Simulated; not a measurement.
Saddle point of CH8AlNSi, singlet (CH₈AlNSi ([CH3][Al]([NH2])[SiH3]) → CH₄AlN ([CH3][Al][NH]) + SiH₄; bonds formed: Si2–H4; bonds broken: Al1–Si2, N3–H4), PBE0-D4/def2-TZVP structure:

```xyz
12
angstrom
Al -0.8632 0.2981 -0.4223
Si 1.2870 -1.3356 0.2513
N -1.5326 -0.9165 -1.3637
H -0.1157 -1.3303 -0.6680
C -0.4646 1.9470 0.5223
H 1.5987 -2.7810 0.1137
H 2.4120 -0.5327 -0.3013
H 1.1520 -1.0112 1.7000
H -2.3051 -1.1727 -1.9569
H -1.1638 2.7299 0.2144
H 0.5502 2.2924 0.3073
H -0.5550 1.8125 1.6030
```

Energies are electronic, without zero-point energy. Barriers and step energies count from the start structure reached by relaxing down the imaginary mode; all methods use the PBE0-D4 structures, on which another method's saddle can fall below an end. Computed with an electronic-structure code (basis: def2-TZVPP, with def2-QZVPP for the basis limit); correlated methods freeze the cores. B3LYP uses VWN-RPA correlation. Extrapolation: Hartree–Fock as exp(−7.88 √X), correlation as X^−2.97.

```tsv
method	barrier (kcal/mol)	step energy (kcal/mol)
SPW92	65.47	63.04
PBE-D4	67.97	60.01
BLYP-D4	68.22	54.78
r2SCAN-D4	71.78	62.24
B97M-V	75.35	63.22
PBE0-D4	?	65.48
B3LYP-D4	74.14	59.98
r2SCAN0-D4	?	66.07
BHLYP-D4	82.05	65.52
CAM-B3LYP-D4	77.60	63.04
wB97X-V	79.30	65.71
wB97M-V	76.29	62.38
B2PLYP	?	59.88
PBE-QIDH	77.75	65.94
RPA on PBE	75.01	59.51
HF	93.55	69.76
MP2	73.71	59.62
CCSD	80.31	64.11
CCSD(T)	76.44	61.82
```

Task: Fill in the withheld barriers. (An estimate is asked for; the value comes from the calculation.)

Result: By the calculation: PBE0-D4 75.16; B2PLYP 74.32; r2SCAN0-D4 76.95 kcal/mol. Each is the energy of the saddle less that of the start structure, by the same method.

For comparison, the barrier by CCSD(T) at an estimated basis limit (MP2 extrapolated from triple and quadruple zeta, plus CCSD(T) − MP2 in triple zeta) is 75.46 kcal/mol.

T1 diagnostic: at most 0.021.

Labels in which every atom is bracketed show which atoms are joined, not bond orders.

For scale, one of the runs: CCSD(T)/def2-TZVPP, 258 basis functions, launched by `dft run in.yaml --threads 4 --pin off --events-out ev --progress --plain --max-ram 9574MiB`. The run took 2.2 min on 4 CPU threads of an Intel Xeon (shared host), with 5.5 GiB of host memory at its peak.
